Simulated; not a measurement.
Input:

Input:
```yaml
crystal:
  periodic: [false, false, false]
  atoms:
    - {symbol: O, position_ang: [-0.00000000, -0.00000000, -1.91661473]}
    - {symbol: B, position_ang: [-0.00000000, -0.00000000, -0.70071918]}
    - {symbol: B, position_ang: [0.00000000, 0.00000000, 0.93800571]}
    - {symbol: O, position_ang: [0.00000000, 0.00000000, 2.12915888]}
    - {symbol: H, position_ang: [-0.00000000, -0.00000000, -2.88678583]}
basis:
  gaussian:
    orbitals: aug-cc-pVTZ
hamiltonian:
  xc: hf
total_charge: 1
magnetization: {spin_polarized: true, initial_magnetization: 2}
```

Question: Predict the final energy.

Answer: -199.39126 Eh (HF/aug-cc-pVTZ). The basis has 207 functions.

This state (charge 1, triplet) is run at the relaxed geometry of the species with charge 1 and multiplicity 1, and is a spin state other than that species' own.
